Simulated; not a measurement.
A set of 12 reactions (ligand exchange), with CCSD(T)/CBS values in kJ/mol:

```tsv
reaction	ΔE
`[CH3][GeH]([SiH3])[Cl]` + `OB(O)Cl` → `OB(Cl)O[SiH3]` + `[CH3][GeH2][Cl]`	-71.1
`OCOC[SiH3]` + `CC(O)O` → `CC(O)O[SiH3]` + `COCO`	-98.5
`[BH2][AlH2]` + `CB[TeH]` → `CB[Te][AlH2]` + BH₃	-137.3
`O[SiH2][SiH2][SiH2]Cl` + `O[SiH](F)F` → `O[SiH2]O[SiH](F)F` + `[SiH3][SiH2]Cl`	-131.1
`[OH][Al]([Br])[O][SiH3]` + `[SiH3]C1=CN1` → `[SiH3]C1=CN1[SiH3]` + `[OH][Al]([OH])[Br]`	81.9
`OCCBF` + `CC[SeH]` → `CC[Se]BF` + `CCO`	-70.6
`[SiH3]C(Cl)Br` + `[NH2][Sc]([OH])[OH]` → `[NH2][Sc]([OH])[O][SiH3]` + `ClCBr`	-118.9
`OBS[SiH3]` + `[NH2][SbH2]` → `[SiH3][NH][SbH2]` + `OBS`	-7.1
`[SiH3]C1=C[SiH2]O1` + `CB(O)F` → `CB(F)O[SiH3]` + `C1=C[SiH2]O1`	-83.1
`C[Si](O)(F)[SiH3]` + `CO[Si](O)(O)O` → `CO[Si](O)(O)O[SiH3]` + `C[SiH](O)F`	-122.7
`[F][Al]([F])[O][SiH3]` + `C=C(O)F` → `C=C(F)O[SiH3]` + `[OH][Al]([F])[F]`	21.9
`[SiH3]P[SiH3]` + `NN` → `NN[SiH3]` + `[SiH3]P`	-10.0
```

Calculated with an electronic-structure code (gas phase, PBE0-D4/def2-TZVP geometries, no zero-point term in ΔE). CCSD(T)/CBS adds triple-zeta CCSD(T) − MP2 to the extrapolated MP2 energy (def2 sets, frozen cores). This one scheme is used for every species. Functionals use def2-TZVPP. B3LYP here is the variant with VWN-RPA as its local correlation; programs differ in this. Elements past krypton have def2 core potentials. For Br, Ge, Sb, Sc, Se, Te outer-core shells are correlated without core-valence functions, which leaves a few kJ/mol of doubt a bond. Scalar relativity is left out up to krypton. Each species was taken in one conformer, which may not be the lowest.

**Question.** Give the mean, mean absolute and largest difference (level minus CCSD(T)/CBS, kJ/mol) for: PBE-D4, r2SCAN-D4, ωB97X-V, ωB97M-V, r2SCAN, PBE0, B3LYP, HF/def2-TZVPP, CCSD/def2-TZVPP, HF/def2-QZVPP, SCS-MP2/def2-QZVPP, HF/CBS(def2), MP2/CBS(def2), CCSD/CBS(def2). (Best estimate.)

**Answer.** The program gave:
```tsv
level	mean	mean absolute	largest
PBE-D4	11.3	14.8	29.3
r2SCAN-D4	2.4	3.6	7.7
ωB97X-V	1.6	2.4	7.5
ωB97M-V	0.3	2.1	6.5
r2SCAN	2.4	3.6	8.1
PBE0	7.5	8.0	18.7
B3LYP	-0.4	3.6	11.8
HF/def2-TZVPP	-12.3	19.5	-30.7
CCSD/def2-TZVPP	-1.5	4.5	6.5
HF/def2-QZVPP	-13.4	21.1	-33.0
SCS-MP2/def2-QZVPP	-5.8	6.3	-12.9
HF/CBS(def2)	-13.6	21.3	-33.4
MP2/CBS(def2)	-3.9	4.2	-17.5
CCSD/CBS(def2)	-1.4	3.3	5.1
```

The largest T1 diagnostic in the set is 0.016, for `[NH2][Sc]([OH])[OH]` (customary mark 0.02).

CCSD(T)/CBS is a level of theory with its own doubt, and the functionals carry their triple-zeta basis error, so these figures describe this set and don't rank the functionals.

Wall times of runs on species here (4 to 15 atoms): PBE-D4/def2-TZVPP single point (48 runs), 0.65 to 8.5 s each on 2 to 4 threads, plus one NVIDIA H100 GPU for 2 of the runs; wB97X-V/def2-TZVPP single point (48 runs), 1.3 to 28 s each on 2 to 4 threads, plus one NVIDIA H100 GPU for 2 of the runs; PBE0-D4/def2-TZVP relaxation (48 runs), 2 s to 2.6 min each on 2 to 4 threads, plus one NVIDIA H100 GPU for 2 of the runs; PBE0-D4/def2-TZVP vibrational analysis (37 runs), 3.5 s to 4 min each on 2 to 4 threads, plus one NVIDIA H100 GPU for one of the runs. They ran on various AMD EPYC, Arm Neoverse and Intel Xeon processors (where recorded). Some hosts and some GPUs were shared with other jobs. The program was a development build.
